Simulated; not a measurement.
An input meant for 2,4-difluorobenzenesulfonate, `O=S(=O)([O-])c1ccc(F)cc1F` (charge -1, singlet).

```yaml
crystal:
  periodic: [false, false, false]
  atoms:
    - {symbol: O, position_ang: [2.843345, 0.450679, 1.336178]}
    - {symbol: S, position_ang: [2.479365, -0.213870, 0.062853]}
    - {symbol: O, position_ang: [2.691816, -1.684785, 0.044062]}
    - {symbol: O, position_ang: [2.911535, 0.492341, -1.165911]}
    - {symbol: C, position_ang: [0.653673, -0.059847, 0.016067]}
    - {symbol: C, position_ang: [-0.150622, -1.200948, -0.021909]}
    - {symbol: C, position_ang: [-1.548527, -1.117521, -0.058324]}
    - {symbol: C, position_ang: [-2.131744, 0.145252, -0.054497]}
    - {symbol: F, position_ang: [-3.478679, 0.255160, -0.088229]}
    - {symbol: C, position_ang: [-1.370482, 1.312114, -0.016595]}
    - {symbol: C, position_ang: [0.019215, 1.185523, 0.017569]}
    - {symbol: F, position_ang: [0.739762, 2.309535, 0.054572]}
    - {symbol: H, position_ang: [0.370286, -2.163571, -0.023216]}
    - {symbol: H, position_ang: [-2.184576, -2.006270, -0.088378]}
    - {symbol: H, position_ang: [-1.844366, 2.296199, -0.014270]}
basis:
  gaussian: {orbitals: x2c-TZVPPall}
total_charge: 2
magnetization: {spin_polarized: true, initial_magnetization: 1}
hamiltonian: {xc: {name: RPBE}, dispersion: d3bj}
scf: {lower_state_search: off}
```

```sh
$ dft run in.yaml --threads 4 --pin off --events-out ev --progress --plain --max-ram 6963MiB
```

Shortened log:

```
Functional definition: RPBE
2314 factors; their error is unknown
mean field evaluation 1: about -28678.1339 eV, gradient 7.4e1 eV
mean field evaluation 2: about -28607.9055 eV, gradient 1.4e2 eV
mean field evaluation 4: about -28681.0012 eV, gradient 5.8e1 eV
mean field evaluation 8: about -28685.8154 eV, gradient 5.2e1 eV
mean field evaluation 16: about -28701.5823 eV, gradient 8.3e-3 eV
mean field -28701.52903524 eV, -1054.7617374500 hartree, gradient 2.3e-6 eV, S^2 1.583372; 0 other end points of the search recorded, 0 dependent functions left out
reference -28701.52907546 eV, -1054.7617389278 hartree; 48, 47 occupied and 377, 378 virtual orbitals, 2314 factors
Total energy: -28704.08714374 eV, -1054.8557462034 hartree
Relativity: scalar
Checks for a lower state left out: stability, starts, cluster_reference, orbital_swaps, neighbouring_geometries, increment
```

In this input the charge is far from what the species holds (2 typed, -1 meant). Self-consistency was reached. The result belongs to that input, not to the species as meant.

DK, ANO-RCC and x2c sets are all-electron and run with scalar relativity unless a key says otherwise. The charge 2 doublet is spin-contaminated (final ⟨S²⟩ up to 1.58, 0.75 for a pure state).

The run behind this (15 atoms in its input) took 12 s on 4 threads of Intel Xeon Platinum 8488C. The host was shared, and the program was a development build.
